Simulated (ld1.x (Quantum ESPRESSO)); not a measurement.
**PBE TM dataset for nobelium, scalar-relativistic all-electron reference.**

```
Element                 : nobelium (No)
Generator               : ld1.x (Quantum ESPRESSO) 7.5
Type                    : norm-conserving Troullier–Martins (Kleinman–Bylander form)
Functional              : PBE
Relativity              : scalar-relativistic
Frozen core             : [Rn]
Valence charge          : 16
Reference configuration : 5f14 6d0 7s1 7p1
Partial waves           : 7s (bound): rc 2.80 bohr; 6d (bound, empty): rc 2.70 bohr; 5f (bound): rc 1.35 bohr; 7p (bound): rc 4.20 bohr
Local potential         : the p channel
Core correction         : none
```

All-electron outer shells of the reference configuration (PBE, scalar-relativistic, ld1.x):

| shell | level (eV) | outermost node (bohr) | outermost maximum (bohr) |
| --- | --- | --- | --- |
| 6s | -66.12 | 0.64 | 1.09 |
| 6p | -27.70 | 0.73 | 1.35 |
| 5f | -7.86 | 0.36 | 0.79 |
| 7s | -5.38 | 1.44 | 3.00 |
| 7p | -1.64 | 1.93 | 4.83 |
| 6d | -1.54 | 0.88 | 2.28 |

Q: Does the generator finish with these settings?

A: No. ld1.x (Quantum ESPRESSO) 7.5 stopped with "run_pseudo: Errors in PS-KS equation": the pseudo-atom solver did not find the valence states with the expected number of nodes, which is the usual sign of a ghost state. Before that it printed "Warning: n=4, l=3 expected 0 nodes, found 1".

The run behind this lasted 0.46 s of wall time on one thread (processor not recorded).
